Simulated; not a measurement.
Isolated molecules relaxed with PBE0-D4/def2-TZVP; ΔE leaves out vibrations. CBS: MP2 limit from def2 TZ/QZ plus the TZ coupled-cluster correction, frozen cores. This one scheme is used for every species. Functionals use def2-TZVPP. Elements past krypton have def2 core potentials. For Sn outer-core shells are correlated without core-valence functions, which leaves a few kJ/mol of doubt a bond.

Reaction (formal exchange of groups at a C–Sn bond): `N#[C][Sn]([Cl])([Cl])[Cl]` + `C=C=O` → `N#CC=C=O` + `[Cl][SnH]([Cl])[Cl]`

(1) Is it downhill or uphill in electronic energy at CCSD(T)/CBS, and by how much? (Estimate.)

(2) What do these levels give: revPBE-D4, PBE0-D4, BLYP, CCSD(T)/def2-SVP, HF/def2-TZVPP, CCSD/CBS(def2)? (An estimate is asked.)

Largest T1 diagnostic among the species: 0.017.

## Answers

(1) The calculation gave: Uphill: ΔE = +0.20 eV.

(2) The program gave: revPBE-D4 -0.01, PBE0-D4 0.00, BLYP 0.00, CCSD(T)/def2-SVP 0.07, HF/def2-TZVPP 0.12, CCSD/CBS(def2) 0.19 eV.

Leaving LDA and LC-ωPBE aside and taking each functional with its dispersion term where it has one, the values, not all of them listed here, spread over 0.15 eV, from PBE-D4 to ωB97M-V. LDA lies −0.13 eV from PBE without D4. From BLYP to BHLYP (50 % exact exchange), in def2-TZVPP and without D4, ΔE moves by +0.04 eV. The D4 term adds +0.04 eV with B3LYP and +0.02 eV with PBE0; it sums over pairs of atoms, weighted by their polarisabilities, and B3LYP, whose exchange is more repulsive, gets the larger term.

B3LYP here is the variant with VWN-RPA as its local correlation; programs differ in this.

Wall times of runs on species here (5 to 6 atoms): revPBE-D4/def2-TZVPP single point (4 runs), 0.7 to 2.5 s each; PBE0-D4/def2-TZVPP single point (4 runs), 0.8 to 4.5 s each; wB97M-V/def2-TZVPP single point (4 runs), 3.3 to 16 s each; PBE0-D4/def2-TZVP vibrational analysis (4 runs), 21 s to 2.7 min each. They ran on 2 to 4 threads of Arm Neoverse V1 or Arm Neoverse V2 (where recorded). Some hosts were shared, and the program was a development build.
